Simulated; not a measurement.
Species: Dy I. Configuration: [Xe] 4f10 6s2.

Method: scalar-relativistic Kohn-Sham, B86b exchange with PBE correlation, spin-unpolarised, spherical densities, finite nucleus; Fermi nuclear charge, rms radius 5.2218 fm; computed with a radial shooting solver on a logarithmic mesh with Libxc functionals.

Energy parts (eV):
| part | energy |
|---|---|
| total | -330814.70 |
| kinetic | 356840.83 |
| electron-nucleus | -809489.46 |
| Hartree | 129018.35 |
| exchange-correlation | -7184.42 |

Orbitals (lengths in bohr, moments of r in powers of bohr; r(max) is where P^2 peaks):
orbital  occ.  eigenvalue (eV)   r(max)   <1/r>      <r^4>
1s          2        -53655.70  0.01338   74.56  9.914e-07
2s          2        -8935.212  0.07603   17.33  0.0001559
2p          6        -7928.796  0.06168   16.09  0.0001174
3s          2        -1988.952   0.2154   6.377   0.005955
3p          6        -1679.899   0.2116   5.977   0.006264
3d         10        -1282.316   0.1729   5.669   0.004954
4s          2        -393.4230   0.4940   2.688     0.1462
4p          6        -291.6745   0.5159   2.465     0.1928
4d         10        -153.0546   0.5345   2.173     0.3048
5s          2         -48.9153    1.158   1.017      5.467
5p          6         -25.3598    1.324  0.8436      11.93
6s          2          -3.7672    3.466  0.3048      593.1
4f         10          -3.1233   0.5389   1.552      5.057

The highest occupied level is 4f at -3.123 eV. The electron density at the nucleus is 7.779e+05 e/bohr^3 (large components only). The density falls to 0.001 e/bohr^3 at r = 5.16 bohr. Summed over all electrons, <r^2> = 77.79 bohr^2, which gives a Langevin (diamagnetic) susceptibility term of -61.6 x 10^-6 cm^3/mol.

The run behind this took 0.18 s of wall time on one thread (processor not recorded).
